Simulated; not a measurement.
Values are calculated unless marked as measured or tabulated.
Cn, 112 electrons, occupied as [Rn] 5f14 6d10 7s2 (a chosen configuration; the ground configuration is not known). Code: a radial shooting solver on a logarithmic mesh with Libxc functionals. Model: Dirac Kohn-Sham, PBEsol, spin-unpolarised, spherical densities, finite nucleus; Fermi nuclear charge, rms radius 6.07 fm (estimated from 0.836 A^(1/3) + 0.57 fm).

Normalised radial functions P(r) = r R(r) (large component), r in bohr:

r,5f7/2,7s1/2
0.001814,0.0000,0.0635
0.002885,0.0000,0.0679
0.004588,0.0000,0.0612
0.007356,0.0002,0.0337
0.0117,0.0009,-0.0183
0.01861,0.0045,-0.0784
0.02983,0.0214,-0.0871
0.04744,0.0855,0.0188
0.07546,0.2708,0.1321
0.12,0.6011,-0.0162
0.1924,0.7231,-0.1699
0.306,-0.0125,0.1719
0.4866,-1.1218,0.0620
0.7802,-1.1708,-0.3680
1.241,-0.4800,0.2143
1.973,-0.0829,0.7375
3.139,-0.0050,0.5048
5.032,-0.0001,0.1370
8.003,0.0000,0.0131

5f7/2: eigenvalue -68.753 eV, 1 radial node at r = 0.304 bohr, <r> = 0.720 bohr, 90 % of the charge inside 1.09 bohr. 7s1/2: eigenvalue -9.371 eV, 6 radial nodes at r = 0.0101, 0.0447, 0.117, 0.252, 0.511, 1.10 bohr, <r> = 2.46 bohr, 90 % of the charge inside 3.62 bohr.

Timing: the calculation behind this needed 0.2 s of wall time on one thread (processor not recorded).
